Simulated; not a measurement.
```yaml
crystal:
  periodic: [false, false, false]
  atoms:
    - {symbol: N, position_ang: [-0.085186, 1.686325, 0.113711]}
    - {symbol: Al, position_ang: [0.908379, 1.039643, 0.428539]}
    - {symbol: Al, position_ang: [0.635744, -0.749432, 0.217668]}
    - {symbol: Ge, position_ang: [-0.725584, -1.172457, -0.455315]}
    - {symbol: H, position_ang: [-0.665916, 1.398993, -0.146716]}
    - {symbol: H, position_ang: [-0.133262, 2.046475, 0.170644]}
    - {symbol: H, position_ang: [1.747987, 1.638558, 0.921773]}
    - {symbol: H, position_ang: [1.292008, -1.518393, 0.443600]}
    - {symbol: H, position_ang: [-1.449515, -0.594884, -0.579627]}
    - {symbol: H, position_ang: [-0.468259, -1.883320, -1.190500]}
    - {symbol: H, position_ang: [-1.231726, -2.077079, 0.158518]}
basis:
  gaussian: {orbitals: def2-SVP, nuclear_model: gaussian}
hamiltonian: {xc: {name: wPBEh}}
scf: {lower_state_search: light}
```

```sh
$ dft run in.yaml --threads 4 --pin off --events-out ev --progress --plain --max-ram 10444MiB
```

Shortened log:

```
Functional definition: wPBEh
1132 factors; integrals over basis functions are off by at most 9.2e-4 eV
101 factors; integrals over basis functions are off by at most 2.7e-7 eV
mean field evaluation 1: about -71154.0368 eV, gradient 1.1e2 eV
mean field evaluation 2: about -71104.2997 eV, gradient 1.6e2 eV
mean field evaluation 4: about -71174.3867 eV, gradient 1.1e1 eV
mean field evaluation 8: about -71174.8507 eV, gradient 1.0e0 eV
mean field evaluation 16: about -71174.8523 eV, gradient 1.1e-4 eV
mean field -71174.85230972 eV, -2615.6275783347 hartree, gradient 2.7e-5 eV, S^2 0.000000; 0 other end points of the search recorded, 0 dependent functions left out
reference -71174.85235361 eV, -2615.6275799473 hartree; 36, 36 occupied and 81, 81 virtual orbitals, 1132 factors
Total energy: -71174.85235361 eV, -2615.6275799473 hartree
```

Task: What is wrong with this run?

Result: The geometry is squeezed to about two thirds of its size. The calculation finished and met its thresholds. The result belongs to that input, not to the molecule as meant.
